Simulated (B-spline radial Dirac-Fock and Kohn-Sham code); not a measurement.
## The L2-M23M23 Auger spectrum of At¹³⁺

System: astatine as At¹³⁺, 1s2 2s2 2p6 3s2 3p6 3d10 4s2 4p6 4d10 4f14 5s2 5p6 5d4.

The run's input, task.json:

```json
{"items": [{
  "Z": 85,
  "q": 13,
  "cfg": [[1, 0, 2], [2, 0, 2], [2, 1, 6], [3, 0, 2], [3, 1, 6], [3, 2, 10], [4, 0, 2], [4, 1, 6], [4, 2, 10], [4, 3, 14], [5, 0, 2], [5, 1, 6], [5, 2, 4]],
  "A": 210,
  "rrms": 5.5391,
  "do": ["binding", "quiet", "double"]
}]}
```

Command: `python xray_run.py task.json out`

Model: Dirac-Fock ΔSCF + Breit + QED. Program: an atomic code on a B-spline grid. The two-hole levels come from diagonalising the Coulomb interaction among the jj configurations; intensities are independent-particle Coulomb rates. Kinetic energies are from the vacuum level. The model has no electron correlation. Open outer shells are spectators and are not coupled to the holes.

```
kinetic energy (eV)  J  leading jj holes (weight)  leading LS term (weight)  intensity (%)
             8421.7  0                M2M2 (1.00)                ³P0 (0.65)           26.9
             9016.6  2                M2M3 (1.00)                ¹D2 (0.68)           49.2
             9028.0  1                M2M3 (1.00)                ³P1 (1.00)           22.7
             9590.0  0                M3M3 (1.00)                ¹S0 (0.65)            0.7
             9612.3  2                M3M3 (1.00)                ³P2 (0.68)            0.5
```

The strongest line, by its leading LS label ¹D2, lies at 9016.6 eV. The mean weight of the leading component is 1.00 in jj and 0.73 in LS coupling, so jj labels describe these levels better.

Values without a named source are computed, but for edge energies of neutral atoms, which are taken from tables.
